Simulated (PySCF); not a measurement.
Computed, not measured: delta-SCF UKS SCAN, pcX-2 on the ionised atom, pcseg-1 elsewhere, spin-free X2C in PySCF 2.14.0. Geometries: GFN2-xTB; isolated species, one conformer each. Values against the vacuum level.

Question: Order these sites by rising C 1s binding energy.
A. C2 in `[F:1][C:2]1=[CH:3][SiH2:4][C@@H:5]1[Cl:6]`
B. C1 in `[H]/[N:4]=[CH:3]\[C:2](=[CH2:1])[SiH2:5][F:6]`
C. C4 in `[O:1]=[C:2]([Cl:3])/[CH:4]=[CH:5]/[F:6]`
D. C1 in `[CH3:1][O:2][C:3](=[O:4])[SiH3:5]`

Answer: B (290.96 eV), C (291.88 eV), D (292.54 eV), A (293.35 eV).

From the lowest up, the atoms are bonded to: C (double bond) and 2 H (290.96); C (double bond), C and H (291.88); O and 3 H (292.54); F, C (double bond) and C (293.35).

Question: Order these sites by rising O 1s binding energy.
A. O3 in `[CH2:1]=[CH:2][O:3][SiH2:4][OH:5]`
B. Oxygen in `CC(=O)Cl`
C. O2 in `[CH3:1][O:2][C:3](=[O:4])[SiH3:5]`

Answer: A (538.67 eV), B (538.93 eV), C (539.47 eV).

The highest is bonded to 2 C, the lowest to C and Si; the range is 0.80 eV.

Question: Order these sites by rising Si 1s binding energy.
A. Silicon in `[H]/N=C\C(=C)[SiH2]F`
B. Silicon in `C=C[Si@@H](F)N=C`
C. Silicon in `COC(=O)[SiH3]`
D. Silicon in `FC1=C[SiH2][C@@H]1Cl`

Answer: C (1846.79 eV), D (1847.10 eV), B (1847.67 eV), A (1848.02 eV).

From the lowest up, the atoms are bonded to: C and 3 H (1846.79); 2 C and 2 H (1847.10); F, N, C and H (1847.67); F, C and 2 H (1848.02).

Timing: 7 timed runs behind this (inputs of 7 to 12 atoms) needed 22 s to 1.9 min of wall time each (median 36 s), on one thread of various Arm Neoverse processors (where recorded). Some hosts were shared with other jobs, which can slow a run.
